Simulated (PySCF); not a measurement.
SMILES C[C@@H]1[GeH2][CH2][C@]1(S)C#N, C$_{5}$H$_{9}$GeNS

Molfile (atoms numbered from 1):
```
C5H9GeNS
     RDKit          3D

 17 17  0  0  0  0  0  0  0  0999 V2000
   -1.8826   -0.4744    0.6721 C   0  0  0  0  0  0  0  0  0  0  0  0
   -0.8061    0.5699    0.4249 C   0  0  2  0  0  0  0  0  0  0  0  0
   -0.9621    1.4356   -1.3658 Ge  0  0  0  0  0  4  0  0  0  0  0  0
    0.3834   -0.0001   -1.6056 C   0  0  0  0  0  0  0  0  0  0  0  0
    0.5617   -0.0248   -0.0651 C   0  0  1  0  0  0  0  0  0  0  0  0
    1.8277    1.1932    0.4718 S   0  0  0  0  0  0  0  0  0  0  0  0
    0.8896   -1.3375    0.4843 C   0  0  0  0  0  0  0  0  0  0  0  0
    1.1240   -2.3949    0.8964 N   0  0  0  0  0  0  0  0  0  0  0  0
   -2.0570   -1.1137   -0.2083 H   0  0  0  0  0  0  0  0  0  0  0  0
   -2.8374    0.0136    0.9178 H   0  0  0  0  0  0  0  0  0  0  0  0
   -1.6137   -1.1383    1.5093 H   0  0  0  0  0  0  0  0  0  0  0  0
   -0.6814    1.2070    1.3134 H   0  0  0  0  0  0  0  0  0  0  0  0
   -2.3095    1.2198   -2.0798 H   0  0  0  0  0  0  0  0  0  0  0  0
   -0.4822    2.8839   -1.5202 H   0  0  0  0  0  0  0  0  0  0  0  0
    1.3059    0.1454   -2.1811 H   0  0  0  0  0  0  0  0  0  0  0  0
   -0.1132   -0.9193   -1.9541 H   0  0  0  0  0  0  0  0  0  0  0  0
    2.8441    0.6827   -0.2585 H   0  0  0  0  0  0  0  0  0  0  0  0
  1  2  1  0
  2  3  1  0
  3  4  1  0
  4  5  1  0
  5  6  1  0
  5  7  1  1
  7  8  3  0
  5  2  1  0
  1  9  1  0
  1 10  1  0
  1 11  1  0
  2 12  1  1
  3 13  1  0
  3 14  1  0
  4 15  1  0
  4 16  1  0
  6 17  1  0
M  END
```

Theory: TDDFT BHandHLYP/def2-SVPD circular dichroism and optical rotation, one conformer, gas phase in PySCF. Geometry: PBE0-D3(BJ)/def2-SVP.

The molecule is flexible and this is one conformer; a measurement averages over conformers. The calculation is non-relativistic, which matters for the atoms heavier than Zn.

Question: What are the CIP labels of the stereocentres?

Answer: C2 S, C5 R.

Question: List the lowest 16 singlet excitations with oscillator and rotatory strengths.

Answer: Rotatory strengths R in 10⁻⁴⁰ esu² cm², velocity form and length form (origin at the centre of mass); f in length form.
| state | E (eV) | λ (nm) | f | R (velocity) | R (length) | main |
| --- | --- | --- | --- | --- | --- | --- |
| 1 | 5.58 | 222 | 0.0008 | -9.4 | -9.0 | HOMO→LUMO+1 0.80 |
| 2 | 6.56 | 189 | 0.020 | -2.8 | -2.7 | HOMO→LUMO+2 0.57, HOMO→LUMO 0.17 |
| 3 | 6.86 | 181 | 0.002 | -13.7 | -13.5 | HOMO→LUMO 0.58, HOMO→LUMO+2 0.11 |
| 4 | 7.07 | 175 | 0.022 | -53.6 | -53.4 | HOMO−2→LUMO 0.43, HOMO−1→LUMO 0.23 |
| 5 | 7.17 | 173 | 0.060 | -2.2 | -2.5 | HOMO−1→LUMO 0.41, HOMO−3→LUMO+1 0.09 |
| 6 | 7.36 | 168 | 0.063 | -18.5 | -17.7 | HOMO−1→LUMO+1 0.29, HOMO−2→LUMO 0.15 |
| 7 | 7.51 | 165 | 0.032 | +9.5 | +9.3 | HOMO−1→LUMO+1 0.16, HOMO−2→LUMO+1 0.16 |
| 8 | 7.62 | 163 | 0.026 | +29.7 | +29.7 | HOMO−1→LUMO+1 0.35, HOMO−2→LUMO+1 0.09 |
| 9 | 7.75 | 160 | 0.003 | -7.8 | -7.8 | HOMO→LUMO+3 0.57, HOMO→LUMO+2 0.17 |
| 10 | 7.85 | 158 | 0.019 | -4.5 | -4.2 | HOMO−2→LUMO 0.16, HOMO−4→LUMO 0.09 |
| 11 | 7.95 | 156 | 0.028 | +5.8 | +5.2 | HOMO−1→LUMO+2 0.43, HOMO→LUMO+5 0.15 |
| 12 | 8.01 | 155 | 0.012 | -0.7 | -1.0 | HOMO−1→LUMO+2 0.22, HOMO−2→LUMO+1 0.16 |
| 13 | 8.06 | 154 | 0.035 | -25.4 | -27.5 | HOMO−1→LUMO+3 0.54, HOMO→LUMO+4 0.14 |
| 14 | 8.09 | 153 | 0.070 | -15.8 | -15.5 | HOMO→LUMO+4 0.47, HOMO−1→LUMO+3 0.12 |
| 15 | 8.15 | 152 | 0.038 | +21.7 | +21.1 | HOMO→LUMO+5 0.25, HOMO−2→LUMO+1 0.19 |
| 16 | 8.24 | 150 | 0.006 | +20.7 | +19.7 | HOMO→LUMO+7 0.24, HOMO−4→LUMO+1 0.18 |

Among the states computed, the strongest CD band (largest |R|) is state 4. The largest dissymmetry factor in size, g = 4R/(D+G), with D and G the electric and magnetic dipole strengths, is -0.1 for state 1 (velocity form, f = 0.0008), among bands with |R| over 0.5. The mirror image has the same energies and oscillator strengths and all R with the opposite sign.

Run time: the PySCF run behind this (17 atoms in its input) took 3.5 min (wall time) on one thread of Arm Neoverse V1, with a peak memory of 1.2 GiB. The host was shared with other jobs.
